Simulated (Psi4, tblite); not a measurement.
Intermolecular potential of C3H6O ··· H4OSi (SMILES CC(C)=O and O[SiH3]). Monomers: optimised at B3LYP-D3(BJ) (def2-TZVP), held rigid. Orientation: lowest of the rigid-body minima from ten starts at GFN2-xTB. The monomers approach along the line of their centres of mass (distance R); nothing else relaxes.

- PBE-D3(BJ)/def2-TZVP, counterpoise-corrected (Psi4)
- GFN2-xTB (tblite)
- HF/aug-cc-pVDZ, counterpoise-corrected (Psi4)
- SAPT0/jun-cc-pVDZ, frozen core (Psi4)

Interaction energies in kJ/mol:

| R / Å | PBE-D3(BJ)/def2-TZVP | GFN2-xTB | HF/aug-cc-pVDZ |
|---|---|---|---|
| 3.74 | 17.21 | 25.63 | 51.64 |
| 3.89 | -12.85 | -5.83 | 14.69 |
| 4.13 | -31.91 | -26.12 | -13.33 |
| 4.32 | -34.56 | -28.76 | -20.99 |
| 4.48 | -33.09 | -27.20 | -22.61 |
| 4.68 | -29.29 | -23.66 | -21.65 |
| 5.06 | -21.19 | -17.02 | -16.87 |
| 5.36 | -15.90 | -13.11 | -13.16 |
| 5.85 | -9.92 | -8.83 | -8.73 |
| 6.51 | -5.51 | -5.49 | -5.27 |
| 7.53 | -2.61 | -2.93 | -2.74 |
| 8.85 | -1.27 | -1.53 | -1.38 |

Problem. Estimate the SAPT0/jun-cc-pVDZ values at these points.

Solution. 3.74: 13.21; 3.89: -13.60; 4.13: -30.88; 4.32: -33.43; 4.48: -32.17; 4.68: -28.70; 5.06: -20.97; 5.36: -15.92; 5.85: -10.29; 6.51: -6.09; 7.53: -3.10; 8.85: -1.54 (kJ/mol).
